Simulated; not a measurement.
Consider the ligand exchange at a Zn–C bond: `F[CH2][ZnH]` + `[OH][GeH3]` → `[ZnH][O][GeH3]` + `CF`.

Gas-phase electronic energies from the program, PBE0-D4/def2-TZVP geometries. CBS: MP2 limit from def2 TZ/QZ plus the TZ coupled-cluster correction, frozen cores. This one scheme is used for every species. For Ge outer-core shells are correlated without core-valence functions, which leaves a few kJ/mol of doubt a bond. Scalar relativity is left out up to krypton.

```csv
species,CCSD(T)/CBS(def2) energy (Eh)
`F[CH2][ZnH]`,-1917.98456
`[OH][GeH3]`,-2153.69723
`[ZnH][O][GeH3]`,-3932.08723
`CF`,-139.63461
```

(1) Work out ΔE.

Largest T1 diagnostic among the species: 0.016.

## Answers

(1) ΔE = (-3932.08723) + (-139.63461) − (-1917.98456) − (-2153.69723) = -0.04005 Eh = -105.2 kJ/mol.

Leaving LDA and LC-ωPBE aside and taking each functional with its dispersion term where it has one, the values, not all of them listed here, spread over 19.5 kJ/mol, from BHLYP-D4 to revPBE-D4. At CCSD(T), def2-SVP lies −17.4 kJ/mol from the extrapolated value and def2-TZVPP −0.4 kJ/mol.

Wall-clock times of runs on species here (5 to 7 atoms): CCSD(T)/def2-SVP single point (2 runs), 0.25 to 0.45 s each; PBE0-D4/def2-TZVP vibrational analysis (4 runs), 7.5 to 86 s each. They ran on 2 to 4 threads of various Intel Xeon processors (where recorded). Some hosts were shared, so the times are rough. The program was a development build.
